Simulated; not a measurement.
Born–Oppenheimer molecular dynamics of H7N3Si (11 atoms, charge 0, multiplicity 1). It goes on from the last frame of an earlier run, with new velocities.

Theory: RKS BHLYP/STO-3G.

```yaml
ensemble: NVT, Nosé–Hoover chain
time_step: 0.5 fs
steps_asked: 166
set_temperature: 500 K
thermostat: time constant 300 fs, chain length 3
seed: 790254
```

Frames 0.5 fs apart, positions in Å, forces in eV/Å.

Velocities at 25 fs (Å/ps):

```
Si -4.67 4.02 -12.00
N -0.22 5.24 11.46
H -9.35 6.58 15.36
H 30.91 -9.31 10.16
H -2.77 -47.49 25.25
N 4.15 0.23 11.44
H 46.74 -41.79 -16.23
H -18.22 -9.71 13.36
N 2.38 -7.57 -3.54
H 16.33 41.37 18.64
H -21.31 -22.55 -1.15
```

```xyz
11
Properties=species:S:1:pos:R:3:forces:R:3 time_fs=25 energy_less_start_eV=-0.623 T=1028
Si -0.039 -0.081 -0.010 -0.40 -0.75 1.91
N 0.002 0.009 1.781 -2.55 -0.50 -3.12
H -0.772 -0.531 2.211 0.85 0.43 0.41
H 0.821 0.106 2.348 1.01 -0.23 0.60
H 1.313 -0.261 -0.448 0.07 0.14 -0.20
N -0.726 1.377 -0.736 0.29 1.58 1.60
H -1.706 1.227 -0.981 -0.87 -0.62 -0.57
H -0.845 2.168 -0.016 0.79 -1.28 -0.97
N -1.092 -1.423 -0.559 1.48 1.39 -2.45
H -1.327 -2.189 0.040 -0.19 -1.05 1.63
H -0.724 -1.895 -1.440 -0.47 0.89 1.16
11
Properties=species:S:1:pos:R:3:forces:R:3 time_fs=25.5 energy_less_start_eV=-0.593 T=1003
Si -0.042 -0.079 -0.016 -0.25 -0.99 2.24
N 0.002 0.012 1.787 -2.06 -0.39 -2.88
H -0.775 -0.528 2.220 0.97 0.46 0.37
H 0.838 0.102 2.354 0.36 -0.36 0.17
H 1.312 -0.284 -0.435 0.10 0.20 -0.26
N -0.724 1.377 -0.730 0.88 1.57 1.63
H -1.683 1.205 -0.990 -1.51 -0.58 -0.76
H -0.854 2.162 -0.010 0.72 -1.20 -0.92
N -1.091 -1.427 -0.561 1.56 2.03 -2.68
H -1.319 -2.170 0.051 -0.38 -1.58 1.99
H -0.735 -1.905 -1.439 -0.39 0.83 1.09
11
Properties=species:S:1:pos:R:3:forces:R:3 time_fs=26 energy_less_start_eV=-0.574 T=986
Si -0.044 -0.077 -0.022 -0.06 -1.23 2.54
N 0.001 0.014 1.792 -1.45 -0.24 -2.61
H -0.777 -0.523 2.229 1.00 0.44 0.36
H 0.856 0.096 2.360 -0.31 -0.46 -0.27
H 1.311 -0.307 -0.423 0.11 0.27 -0.31
N -0.722 1.377 -0.724 1.24 1.40 1.48
H -1.665 1.182 -1.000 -1.88 -0.50 -0.87
H -0.860 2.153 -0.007 0.60 -0.99 -0.77
N -1.089 -1.430 -0.564 1.46 2.40 -2.51
H -1.312 -2.154 0.067 -0.44 -1.77 2.08
H -0.747 -1.913 -1.436 -0.26 0.68 0.89
11
Properties=species:S:1:pos:R:3:forces:R:3 time_fs=26.5 energy_less_start_eV=-0.569 T=981
Si -0.046 -0.075 -0.027 0.16 -1.47 2.81
N 0.000 0.017 1.796 -0.82 -0.08 -2.40
H -0.776 -0.517 2.239 0.94 0.37 0.36
H 0.872 0.089 2.366 -0.91 -0.53 -0.66
H 1.310 -0.330 -0.412 0.09 0.34 -0.35
N -0.719 1.378 -0.718 1.27 1.02 1.10
H -1.651 1.158 -1.013 -1.89 -0.34 -0.88
H -0.865 2.141 -0.005 0.44 -0.66 -0.49
N -1.087 -1.433 -0.566 1.18 2.48 -1.88
H -1.306 -2.143 0.088 -0.39 -1.58 1.81
H -0.760 -1.919 -1.430 -0.09 0.44 0.57
11
Properties=species:S:1:pos:R:3:forces:R:3 time_fs=27 energy_less_start_eV=-0.565 T=976
Si -0.049 -0.074 -0.033 0.41 -1.71 3.07
N -0.001 0.019 1.800 -0.24 0.09 -2.27
H -0.773 -0.510 2.249 0.82 0.26 0.38
H 0.887 0.081 2.370 -1.37 -0.57 -0.97
H 1.310 -0.351 -0.402 0.06 0.42 -0.38
N -0.717 1.379 -0.711 0.99 0.46 0.48
H -1.641 1.133 -1.028 -1.55 -0.09 -0.75
H -0.869 2.128 -0.005 0.25 -0.21 -0.12
N -1.085 -1.436 -0.570 0.76 2.32 -0.83
H -1.302 -2.135 0.113 -0.23 -1.10 1.23
H -0.773 -1.925 -1.423 0.11 0.13 0.15
11
Properties=species:S:1:pos:R:3:forces:R:3 time_fs=27.5 energy_less_start_eV=-0.537 T=950
Si -0.051 -0.072 -0.037 0.66 -1.95 3.31
N -0.002 0.021 1.804 0.24 0.25 -2.24
H -0.767 -0.502 2.261 0.64 0.12 0.41
H 0.898 0.071 2.371 -1.68 -0.57 -1.17
H 1.309 -0.372 -0.393 0.02 0.49 -0.40
N -0.714 1.380 -0.704 0.50 -0.25 -0.33
H -1.635 1.108 -1.045 -0.97 0.25 -0.51
H -0.872 2.114 -0.005 0.02 0.29 0.33
N -1.083 -1.438 -0.573 0.28 2.05 0.45
H -1.297 -2.130 0.142 -0.03 -0.48 0.46
H -0.786 -1.930 -1.416 0.33 -0.21 -0.31
11
Properties=species:S:1:pos:R:3:forces:R:3 time_fs=28 energy_less_start_eV=-0.469 T=892
Si -0.053 -0.071 -0.042 0.91 -2.19 3.53
N -0.003 0.024 1.807 0.58 0.39 -2.30
H -0.760 -0.495 2.274 0.43 -0.02 0.44
H 0.906 0.060 2.370 -1.81 -0.54 -1.27
H 1.309 -0.392 -0.385 -0.03 0.57 -0.41
N -0.711 1.381 -0.698 -0.06 -0.99 -1.22
H -1.631 1.083 -1.062 -0.29 0.64 -0.19
H -0.876 2.101 -0.004 -0.22 0.79 0.78
N -1.081 -1.439 -0.576 -0.19 1.78 1.74
H -1.293 -2.126 0.171 0.16 0.12 -0.37
H -0.797 -1.936 -1.409 0.52 -0.55 -0.74
11
Properties=species:S:1:pos:R:3:forces:R:3 time_fs=28.5 energy_less_start_eV=-0.369 T=808
Si -0.055 -0.070 -0.047 1.16 -2.42 3.74
N -0.004 0.026 1.810 0.75 0.50 -2.44
H -0.753 -0.487 2.288 0.22 -0.15 0.46
H 0.909 0.048 2.366 -1.75 -0.50 -1.27
H 1.308 -0.410 -0.377 -0.09 0.64 -0.41
N -0.708 1.382 -0.691 -0.59 -1.64 -2.04
H -1.628 1.060 -1.081 0.34 1.03 0.15
H -0.879 2.090 -0.002 -0.44 1.19 1.15
N -1.079 -1.441 -0.579 -0.56 1.54 2.84
H -1.288 -2.122 0.200 0.32 0.62 -1.13
H -0.808 -1.943 -1.405 0.65 -0.81 -1.05
11
Properties=species:S:1:pos:R:3:forces:R:3 time_fs=29 energy_less_start_eV=-0.263 T=718
Si -0.058 -0.069 -0.051 1.38 -2.64 3.94
N -0.005 0.029 1.813 0.72 0.56 -2.63
H -0.744 -0.480 2.302 0.03 -0.25 0.44
H 0.907 0.035 2.359 -1.51 -0.44 -1.16
H 1.308 -0.426 -0.371 -0.14 0.71 -0.41
N -0.705 1.382 -0.685 -1.04 -2.05 -2.68
H -1.625 1.040 -1.099 0.85 1.38 0.46
H -0.884 2.082 0.004 -0.61 1.40 1.35
N -1.077 -1.442 -0.582 -0.82 1.32 3.60
H -1.282 -2.116 0.225 0.43 0.96 -1.75
H -0.817 -1.952 -1.402 0.72 -0.95 -1.15
11
Properties=species:S:1:pos:R:3:forces:R:3 time_fs=29.5 energy_less_start_eV=-0.176 T=644
Si -0.059 -0.068 -0.054 1.58 -2.84 4.13
N -0.006 0.032 1.815 0.49 0.58 -2.86
H -0.736 -0.473 2.318 -0.12 -0.31 0.38
H 0.903 0.020 2.349 -1.10 -0.38 -0.97
H 1.307 -0.441 -0.366 -0.18 0.78 -0.41
N -0.702 1.383 -0.680 -1.38 -2.15 -3.02
H -1.619 1.022 -1.115 1.19 1.66 0.72
H -0.891 2.077 0.012 -0.71 1.37 1.32
N -1.075 -1.443 -0.584 -0.94 1.09 3.93
H -1.276 -2.108 0.247 0.47 1.13 -2.18
H -0.825 -1.964 -1.403 0.71 -0.92 -1.03
11
Properties=species:S:1:pos:R:3:forces:R:3 time_fs=30 energy_less_start_eV=-0.122 T=596
Si -0.061 -0.068 -0.058 1.75 -3.02 4.30
N -0.007 0.035 1.816 0.05 0.56 -3.10
H -0.728 -0.467 2.335 -0.22 -0.32 0.27
H 0.895 0.005 2.337 -0.53 -0.34 -0.70
H 1.305 -0.454 -0.361 -0.21 0.83 -0.41
N -0.700 1.382 -0.675 -1.63 -1.93 -3.04
H -1.610 1.009 -1.130 1.34 1.86 0.89
H -0.899 2.075 0.024 -0.72 1.09 1.05
N -1.073 -1.444 -0.585 -0.95 0.85 3.84
H -1.268 -2.098 0.263 0.47 1.15 -2.42
H -0.830 -1.977 -1.406 0.64 -0.74 -0.68
11
Properties=species:S:1:pos:R:3:forces:R:3 time_fs=30.5 energy_less_start_eV=-0.095 T=573
Si -0.063 -0.067 -0.061 1.88 -3.17 4.45
N -0.007 0.038 1.817 -0.54 0.51 -3.32
H -0.720 -0.462 2.352 -0.25 -0.29 0.11
H 0.886 -0.011 2.322 0.14 -0.31 -0.38
H 1.303 -0.465 -0.358 -0.22 0.88 -0.41
N -0.698 1.382 -0.670 -1.76 -1.45 -2.79
H -1.598 1.000 -1.143 1.33 1.97 0.97
H -0.908 2.076 0.038 -0.65 0.64 0.61
N -1.071 -1.444 -0.585 -0.87 0.63 3.41
H -1.259 -2.084 0.274 0.41 1.02 -2.44
H -0.835 -1.992 -1.411 0.53 -0.44 -0.20
```

Of the whole run (83 fs, mean temperature of the second half 824 K): The conserved energy stayed within 0.75 meV per atom of its start (net change -0.45 meV per atom), so the integration is sound. The mean temperature of the second half is 65 % above the set value. A run of 0.083 ps of so small a system gives no equilibrium averages. Limits of this set-up: minimal basis.

Run time: 5.1 min on 1 thread of Arm Neoverse V1 (shared host), peak memory 0.077 GiB.
